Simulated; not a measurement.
Program: an electronic-structure code.

Input file:

```yaml
crystal:
  periodic: [false, false, false]
  atoms:
    - { symbol: Cl, position_ang: [1.06391, -0.225614, 2.129414] }
    - { symbol: C, position_ang: [1.052014, -0.170152, 0.32106] }
    - { symbol: Cl, position_ang: [2.055529, 1.190588, -0.321758] }
    - { symbol: Sn, position_ang: [-1.034719, 0.02597, -0.411713] }
    - { symbol: H, position_ang: [1.538221, -1.102762, -0.020424] }
    - { symbol: H, position_ang: [-1.631484, 1.526117, 0.192534] }
    - { symbol: H, position_ang: [-1.001357, 0.009668, -2.142584] }
    - { symbol: H, position_ang: [-1.950013, -1.311014, 0.197771] }
basis:
  gaussian: { orbitals: def2-SVP }
hamiltonian:
  xc: revpbe
neb:
  order_check: false
  images: 5
  f_tol: 0.05
  max_iterations: 8
  optimiser: fire
  climbing: immediate
  final_atoms:
    - { symbol: Cl, position_ang: [1.40901598, -1.66204794, 1.00520994] }
    - { symbol: C, position_ang: [1.08041251, -0.04538907, 0.26321272] }
    - { symbol: Cl, position_ang: [1.40935493, 1.30881519, 1.41658277] }
    - { symbol: Sn, position_ang: [-1.02869947, 0.05107939, -0.42469555] }
    - { symbol: H, position_ang: [1.80563109, 0.06916801, -0.5640189] }
    - { symbol: H, position_ang: [-1.28099972, 1.589426, -1.17772563] }
    - { symbol: H, position_ang: [-1.28935336, -1.23594403, -1.55285083] }
  initial_path: idpp
```

Command:

```bash
$ dft run input.yaml --threads 2 --pin off --max-ram 3072MiB --backend cpu --events-out ev --progress --plain --runs-dir out
```

Question: What does the program answer?

Answer: The program refused the input.

```
Error: invalid value for `neb.final_atoms`: lists 7 atoms but crystal.atoms has 8 — the final endpoint must contain the same atoms in the same order
```

The revPBE/def2-SVP path search behind this (8 atoms in its input) lasted 0.03 s of wall time on 2 threads of Arm Neoverse V1. The host was shared, so the time is rough. The program was a development build.
